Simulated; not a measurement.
Isolated molecules relaxed with PBE0-D4/def2-TZVP; ΔE leaves out vibrations. CCSD(T)/CBS is the MP2 limit (def2-TZVPP, def2-QZVPP) plus CCSD(T) − MP2 in def2-TZVPP, frozen cores. DFT in def2-TZVPP.

Consider the redistribution: `C[Si](F)(Cl)C#N` + `BS[SiH3]` → `B[Si](C)(F)Cl` + `N#CS[SiH3]`.

| level | ΔE (eV) |
| --- | --- |
| PBE-D4 | 1.80 |
| ωB97X-V | 1.91 |

Question: What does CCSD(T)/CBS give? (Estimate.)

Answer: The calculation gave: +1.99 eV. The listed levels differ from it by -0.19, -0.08 eV.

Largest T1 diagnostic among the species: 0.014.

From PBE to PBE0 (25 % exact exchange), in def2-TZVPP and without D4, ΔE moves by +0.07 eV.

CCSD(T)/CBS has its own doubt, a few kJ/mol and more with outer-core shells, so smaller differences from it don't rank the levels.

Wall times of runs on species here: PBE0-D4/def2-TZVP vibrational analysis (3 runs), 72 s to 1.8 min each. They ran on 2 threads of various AMD EPYC, Arm Neoverse and Intel Xeon processors, plus one NVIDIA H100 GPU for one of the runs. Shared hosts and GPUs; development build.
